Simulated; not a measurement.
Reaction (substitution at a C–O bond): `OC(O)[SiH3]` + CH₃SH → `CSC(O)[SiH3]` + H₂O

Gas-phase electronic energies from the program, PBE0-D4/def2-TZVP geometries. CBS: MP2 limit from def2 TZ/QZ plus the TZ coupled-cluster correction, frozen cores. This one scheme is used for every species. Each species was taken in one conformer, which may not be the lowest.

```tsv
species	CCSD(T)/CBS(def2) energy (Eh)
`OC(O)[SiH3]`	-481.06463
CH₃SH	-438.22835
`CSC(O)[SiH3]`	-842.92382
H₂O	-76.37941
```

Q: Work out ΔE.

A: ΔE = (-842.92382) + (-76.37941) − (-481.06463) − (-438.22835) = -0.01025 Eh = -26.9 kJ/mol.

Largest T1 diagnostic among the species: 0.012.

The D4 term adds −10.8 kJ/mol with B3LYP and −6.1 kJ/mol with PBE0; it sums over pairs of atoms, weighted by their polarisabilities, and B3LYP, whose exchange is more repulsive, gets the larger term. In def2-TZVPP, CCSD(T) changes the Hartree–Fock value by −22.4 kJ/mol (the triples alone add −3.9 kJ/mol) and MP2 changes it by −33.2 kJ/mol.

B3LYP here is the variant with VWN-RPA as its local correlation; programs differ in this.

Wall times of runs on species here (3 to 13 atoms): PBE0-D4/def2-TZVPP single point (4 runs), 0.2 to 3.7 s each; CCSD(T)/def2-TZVPP single point (4 runs), 0.3 s to 3.7 min each. They ran on 2 to 4 threads of various Arm Neoverse and Intel Xeon processors (where recorded). Some hosts were shared, and the program was a development build.
